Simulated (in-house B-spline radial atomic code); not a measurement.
Whole-atom quantities along the 107-electron series, configuration 1s2 2s2 2p6 3s2 3p6 3d10 4s2 4p6 4d10 4f14 5s2 5p6 5d10 5f14 6s2 6p6 6d3/2(4) 6d5/2(1) 7s2. Breit and QED terms are first order and not part of the total energy; the density at the nucleus is averaged over the nuclear charge. Computed with a B-spline radial code for spherical atoms: Dirac-Hartree-Fock, jj configuration that fills j = l - 1/2 first, finite nuclei.

For ions that NIST doesn't list, the configuration is carried over from the isoelectronic series.

```csv
ion,Z,E/Z² (Eh),Σ<r²> (bohr²),n(0)/Z³ (bohr⁻³),Lamb diamagnetic shielding (ppm),repulsion over attraction,Breit energy (eV),vacuum polarisation (eV)
Bh,107,-3.6484,84.485,15.407,18768,0.12848,1752.5,-567.21
Hs+,108,-3.6726,71.701,16.371,19143.2,0.1273,1817.48,-605.96
Mt2+,109,-3.6971,63.426,17.261,19525.2,0.12606,1884.53,-646.74
Ds3+,110,-3.7218,57.326,18.261,19917.3,0.12477,1953.92,-690.78
Rg4+,111,?,?,?,?,?,?,?
Cn5+,112,?,?,?,?,?,?,?
Fl7+,114,-3.8245,42.272,23.292,21599.8,0.11923,2257,-904.1
Mc8+,115,-3.8512,39.721,24.847,22053.1,0.11776,2339.76,-968.42
Lv9+,116,-3.8782,37.455,26.444,22519.5,0.11627,2425.47,-1037.21
Ts10+,117,?,?,?,?,?,?,?
Og11+,118,-3.9338,33.586,30.142,23501.9,0.11322,2606.84,-1192.5
```

Task: Fill in the row of Rg4+.

Result: E/Z² (Eh): -3.747; Σ<r²> (bohr²): 52.509; n(0)/Z³ (bohr⁻³): 19.424; Lamb diamagnetic shielding (ppm): 20321.1; repulsion over attraction: 0.12343; Breit energy (eV): 2025.83; vacuum polarisation (eV): -738.65.

Task: Fill in the row of Cn5+.

Result: E/Z² (Eh): -3.7725; Σ<r²> (bohr²): 48.541; n(0)/Z³ (bohr⁻³): 20.615; Lamb diamagnetic shielding (ppm): 20735.1; repulsion over attraction: 0.12206; Breit energy (eV): 2100.2; vacuum polarisation (eV): -789.77.

Task: Fill in the row of Ts10+.

Result: E/Z² (Eh): -3.9057; Σ<r²> (bohr²): 35.423; n(0)/Z³ (bohr⁻³): 28.222; Lamb diamagnetic shielding (ppm): 23002.4; repulsion over attraction: 0.11476; Breit energy (eV): 2514.46; vacuum polarisation (eV): -1111.86.

Task: With what power of Z does the column «vacuum polarisation (eV)» change over this range?

Result: A fit of the logarithm of its size against log Z from Z = 107 to 118 has slope 7.59.

Time and hardware: 11 timed runs behind this took 1.4 to 2.4 s of wall time each (median 1.8 s), on one thread (processor not recorded).
